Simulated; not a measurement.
Several starts with the same atoms were relaxed. [GaHF3]−. Multiplicity 1 throughout.

Calculation: PBE/def2-TZVPD, restricted as run.

```json
[
 {"": "A", "start": "seesaw, trans F/H", "first stationary point": "minimum", "final structure": "same bonds, tetrahedral", "point group": "C3v", "ΔE (kcal/mol)": "0.0"},
 {"": "B", "start": "square planar, trans F/F, F/H", "first stationary point": "first-order saddle (C2v; square planar, trans F/F, F/H; against the end: F–Ga 1.83/1.89 against 1.83 Å; sorted bond angles differing by up to 72°)", "final structure": "same bonds, tetrahedral", "point group": "C3v", "ΔE (kcal/mol)": "0.0"},
 {"": "C", "start": "square planar, trans F/F, F/H", "first stationary point": "first-order saddle (C2v; square planar, trans F/F, F/H; against the end: F–Ga 1.83/1.89 against 1.83 Å; sorted bond angles differing by up to 72°)", "final structure": "same bonds, tetrahedral", "point group": "C3v", "ΔE (kcal/mol)": "0.0"},
 {"": "D", "start": "trigonal monopyramidal, F at the apex", "first stationary point": "minimum", "final structure": "same bonds, tetrahedral", "point group": "C3v", "ΔE (kcal/mol)": "0.0"},
 {"": "E", "start": "square pyramidal with the centre at the apex", "first stationary point": "minimum", "final structure": "same bonds, tetrahedral", "point group": "C3v", "ΔE (kcal/mol)": "0.0"},
 {"": "F", "start": "square pyramidal with the centre at the apex", "first stationary point": "minimum", "final structure": "same bonds, tetrahedral", "point group": "C3v", "ΔE (kcal/mol)": "0.0"},
 {"": "G", "start": "tetrahedral", "first stationary point": "minimum", "final structure": "same bonds, tetrahedral", "point group": "C3v", "ΔE (kcal/mol)": "0.0"}
]
```

A symmetric start tends to keep its symmetry and may stop on a saddle point; such points were followed down their imaginary modes. ΔE is the electronic energy of the final structure above the lowest one found. Bonds are judged by distance (1.2 times the sum of covalent radii, 1.32 for bridging hydrogen, 1.5 where pieces are held stiffly; atoms across a flat four-ring of two O, N, S or halogen bridges, and doubly bridged s-block atoms, are not joined). A few starts can't show that the lowest structure is among them.
